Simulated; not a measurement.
Isomers of CH4B2O. Isolated molecules, 0 K electronic values unless said otherwise. One relaxed conformer stands for each flexible species; it need not be the lowest. Strings in code marks are SMILES.

Quantity: vertical ionisation energy (energy after one electron is removed minus that of the parent at the parent's geometry), in eV. The restricted reference of `B=BCO` is unstable towards unrestricted orbitals.

Case: `B=BCO`. Geometry of `OCB=B` (neutral, multiplicity 1, Å):

```xyz
8

B      2.1194     0.2504    -0.1561
B      0.6376    -0.0560    -0.2951
C     -0.8260    -0.4187    -0.4177
O     -1.8233     0.5280    -0.0249
H      3.2577     0.4987    -0.0432
H     -1.0391    -0.7392    -1.4489
H     -0.9528    -1.3482     0.1702
H     -1.3736     1.2849     0.3668
```

Question: What is the computed vertical ionisation energy (energy after one electron is removed minus that of the parent at the parent's geometry) (frozen-core CCSD(T)/cc-pVTZ // B3LYP-D3(BJ)/def2-TZVP)?

Answer: 8.08 eV.
